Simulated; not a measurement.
`[Br][Zn][Br]` + H–F → `[F][Zn][Br]` + HBr at 700 K and 1 bar (ligand exchange at a Zn–Br bond).

Computed with an electronic-structure code on PBE0-D4/def2-TZVP structures; ΔE is electronic, products minus reactants. CCSD(T)/CBS is the MP2 limit (def2-TZVPP, def2-QZVPP) plus CCSD(T) − MP2 in def2-TZVPP, frozen cores. This one scheme is used for every species. For Br outer-core shells are correlated without core-valence functions, which leaves a few kJ/mol of doubt a bond. Scalar relativity is left out up to krypton.

```csv
species,CCSD(T)/CBS energy (Eh),H − E (kJ/mol),S (J/(mol·K))
`[Br][Zn][Br]`,-6925.13790,44.1,351.9
H–F,-100.39570,45.2,198.5
`[F][Zn][Br]`,-4451.58211,44.8,332.5
HBr,-2573.91920,36.5,223.7
```

H − E and S are ideal-gas, rigid-rotor, harmonic terms from PBE0-D4/def2-TZVP. 1 Eh = 2625.50 kJ/mol, R = 8.31446 J/(mol·K).

Problem. By hand: ΔE, ΔH, ΔS and ΔG.

Solution. ΔE = (-4451.58211) + (-2573.91920) − (-6925.13790) − (-100.39570) = 0.03229 Eh = 84.8 kJ/mol. Δ(H − E) = 44.8 + 36.5 − 44.1 − 45.2 = -8.0, so ΔH = 76.8 kJ/mol. ΔS = 332.5 + 223.7 − 351.9 − 198.5 = 5.8 J/(mol·K). ΔG = 76.8 − 700 × (5.8)/1000 = 72.7 kJ/mol.

Problem. By hand: the equilibrium constant, and the temperature at which ΔG would vanish if ΔH and ΔS stayed fixed.

Solution. log₁₀ K = −ΔG/(RT ln 10) = -5.4. ΔG = 0 at ΔH/ΔS = 13241 K, far beyond where these terms or the molecules hold.

The number of gas molecules stays the same, so ΔS is small and ΔH decides. A doubt of 5 kJ/mol in ΔE shifts log₁₀ K by 0.4 here. These are equilibria of isolated gas molecules and say nothing of rates. Largest T1 diagnostic: 0.014 (customary marks: 0.02 for closed shells, 0.045 for open ones).

Wall times of runs on species here (2 to 3 atoms): CCSD(T)/def2-TZVPP single point (2 runs), 0.25 to 0.89 s each on 2 threads; PBE0-D4/def2-TZVPP single point (4 runs), 0.15 to 3.3 s each on 2 to 4 threads; PBE0-D4/def2-TZVP relaxation (4 runs), 0.76 to 16 s each on 2 to 4 threads; PBE0-D4/def2-TZVP vibrational analysis (4 runs), 1.2 to 23 s each on 2 to 4 threads. They ran on AMD EPYC 7R13 or Arm Neoverse V1 (where recorded). Some hosts were shared with other jobs. The program was a development build.
